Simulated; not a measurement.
lead atom (Pb), triplet (core potentials on Pb).

Here is a job for the program.
Input:
```yaml
crystal:
  periodic: [false, false, false]
  atoms:
    - {symbol: Pb, position_ang: [0.00000000, 0.00000000, 0.00000000]}
basis:
  gaussian:
    orbitals: def2-SVP
hamiltonian:
  xc: cam_b3lyp
magnetization: {spin_polarized: true, initial_magnetization: 2}
```

What does this run give for the <S^2>, total energy, number of basis functions?


The <S^2> comes out as 2.003, the total energy is -5246.3610 eV and the number of basis functions is 26.
